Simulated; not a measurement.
Cl$_{2}$Lu, doublet, geometry from GFN2-xTB of the parent state (such geometries of metal compounds can be far from the true shape) (the multiplicity is a formal guess) (core potentials on Lu); SVWN5/def2-SV(P).

The input:
Input:
```yaml
crystal:
  periodic: [false, false, false]
  atoms:
    - {symbol: Lu, position_ang: [0.30439718, -0.02656593, 0.36904131]}
    - {symbol: Cl, position_ang: [0.71786630, 0.39573308, -1.86257754]}
    - {symbol: Cl, position_ang: [-1.98917216, -0.28478124, 0.32128737]}
basis:
  gaussian:
    orbitals: def2-SV_P_.json
hamiltonian:
  xc: {name: SVWN5}
magnetization: {spin_polarized: true, initial_magnetization: 1}
```
The basis file holds def2-SV(P) in the JSON format of the Basis Set Exchange.

The log (banner, timings and long lists left out):

```
Functional definition: SVWN5
1120 factors; their error is unknown
mean field evaluation 1: about -58584.3999 eV, gradient 5.3e1 eV
mean field evaluation 2: about -58553.3993 eV, gradient 1.5e2 eV
mean field evaluation 4: about -58587.4141 eV, gradient 7.4e0 eV
mean field evaluation 8: about -58587.6800 eV, gradient 1.1e-1 eV
mean field evaluation 16: about -58587.6525 eV, gradient 3.7e-5 eV
mean field -58587.65250284 eV, -2153.0565173423 hartree, gradient 3.3e-5 eV, S^2 0.751070; 0 other end points of the search recorded, 0 dependent functions left out
reference -58587.65255335 eV, -2153.0565191983 hartree; 39, 38 occupied and 69, 70 virtual orbitals, 1120 factors
Total energy: -58587.65255335 eV, -2153.0565191983 hartree
```
